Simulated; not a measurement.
A set of 12 reactions (substitution), with CCSD(T)/CBS values in kJ/mol:

```csv
reaction,ΔE
`NCOC=O` + CH₃SH → `CSCN` + `O=CO`,-18.7
`C#[C][Al]([CH3])[C]#C` + `CN[SiH2]F` → `C#CN(C)[SiH2]F` + `C#[C][AlH][CH3]`,119.8
`C=CCSC=C` + H₂Te → `C=CC[TeH]` + `C=CS`,-5.5
`CN[SiH2][SiH2]N` + `[OH][SnH2][Br]` → `C[O][SnH2][Br]` + `N[SiH2][SiH2]N`,14.3
`[CH3][GeH]([CH3])[C]#N` + `[OH][Al]([F])[O][SiH3]` → `C[O][Al]([F])[O][SiH3]` + `[CH3][GeH2][C]#N`,101.1
`CNB(C)N` + `C[S][Hf]([OH])([F])[Cl]` → `C[O][Hf]([F])([Cl])[S]C` + `CB(N)N`,5.2
`C=C[Se][Si](F)(F)F` + HBr → `C=CBr` + `F[Si](F)(F)[SeH]`,11.5
`O[CH2][Ga]([F])[Cl]` + `PS` → `OCSP` + `[F][GaH][Cl]`,14.3
`N=C(O)CCO` + `[AsH3]` → `OCC[AsH2]` + `N=CO`,18.4
`O=CCC1CO1` + `NCF` → `O=CNCF` + `CC1CO1`,-46.0
`[CH3][GeH]([CH3])[C]#N` + `OC(O)[SeH]` → `COC(O)[SeH]` + `[CH3][GeH2][C]#N`,79.3
`NC(O)(O)F` + `C=N` → `C=NC(N)(O)F` + H₂O,-2.9
```

Program: an electronic-structure code. Geometries: PBE0-D4/def2-TZVP. ΔE: electronic, gas phase. CBS: MP2 limit from def2 TZ/QZ plus the TZ coupled-cluster correction, frozen cores. This one scheme is used for every species. Functionals use def2-TZVPP. B3LYP here is the variant with VWN-RPA as its local correlation; programs differ in this. def2 core potentials past Kr. For As, Br, Ga, Ge, Hf, Se, Sn, Te outer-core shells are correlated without core-valence functions, which leaves a few kJ/mol of doubt a bond. Scalar relativity is left out up to krypton. Each species was taken in one conformer, which may not be the lowest.

**Question.** Give the mean, mean absolute and largest difference (level minus CCSD(T)/CBS, kJ/mol) for: PBE-D4, r2SCAN-D4, PBE0-D4, ωB97X-V, ωB97M-V, r2SCAN, PBE0, B3LYP, CCSD/def2-TZVPP, CCSD(T)/def2-TZVPP, HF/def2-QZVPP, HF/CBS(def2), MP2/CBS(def2), CCSD/CBS(def2). (An estimate is asked.)

**Answer.** The calculation gave: 
| level | mean | mean absolute | largest |
| --- | --- | --- | --- |
| PBE-D4 | -3.0 | 5.2 | -20.8 |
| r2SCAN-D4 | -1.3 | 4.9 | -12.3 |
| PBE0-D4 | -1.4 | 5.0 | -17.5 |
| ωB97X-V | -1.1 | 5.8 | -12.4 |
| ωB97M-V | 0.1 | 3.8 | 8.3 |
| r2SCAN | -1.4 | 5.1 | -12.6 |
| PBE0 | -1.6 | 5.1 | -15.2 |
| B3LYP | -2.5 | 6.4 | -13.8 |
| CCSD/def2-TZVPP | 0.7 | 2.8 | 7.9 |
| CCSD(T)/def2-TZVPP | 0.4 | 2.0 | 5.2 |
| HF/def2-QZVPP | -1.6 | 8.9 | -21.4 |
| HF/CBS(def2) | -1.7 | 8.9 | -21.6 |
| MP2/CBS(def2) | -0.3 | 3.7 | 9.0 |
| CCSD/CBS(def2) | 0.4 | 1.2 | 2.7 |

The largest T1 diagnostic in the set is 0.016, for `O=CO` (customary mark 0.02).

CCSD(T)/CBS is a level of theory with its own doubt, and the functionals carry their triple-zeta basis error, so these figures describe this set and don't rank the functionals.

Wall times of runs on species here (2 to 15 atoms): PBE-D4/def2-TZVPP single point (46 runs), 0.25 to 12 s each on 2 to 4 threads, plus one NVIDIA H100 GPU for 6 of the runs; wB97X-V/def2-TZVPP single point (46 runs), 0.5 to 21 s each on 2 to 4 threads, plus one NVIDIA H100 GPU for 6 of the runs; CCSD(T)/def2-QZVPP single point (11 runs), 1.4 s to 9.2 min each on 2 to 4 threads, plus one NVIDIA H100 GPU for one of the runs; PBE0-D4/def2-TZVP vibrational analysis (37 runs), 0.8 s to 4.5 min each on 2 to 4 threads. They ran on various AMD EPYC, Arm Neoverse and Intel Xeon processors (where recorded). Some hosts and some GPUs were shared, so the times are rough. The program was a development build.
